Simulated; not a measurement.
Results of a calculation; reference values are marked as such.
Pm V, 57 electrons, occupied as [Xe] 4f2.75 5f0.25 (fractional occupations, a model configuration). Level of theory: scalar-relativistic Kohn-Sham, LDA (Slater exchange, VWN5 correlation), spin-polarised, spherical densities, point nucleus; open shells are filled with parallel spins first (spin-orbit coupling, left out, can overturn this in heavy ions) (a radial shooting solver on a logarithmic mesh with Libxc functionals).

X-ray form factor f0, the Fourier transform of the density (f0(0) = 57):

sin(theta)/lambda (1/angstrom)  f0 (electrons)
0.05                                    56.349
0.1                                     54.558
0.15                                    51.978
0.2                                     48.965
0.25                                    45.818
0.3                                     42.763
0.4                                     37.386
0.5                                     33.063
0.6                                     29.509
0.8                                     23.894
1                                       19.927
1.25                                    16.737
1.5                                     14.513
2                                       10.757

Timing: the run behind this needed 0.21 s (wall time) on one thread (processor not recorded).
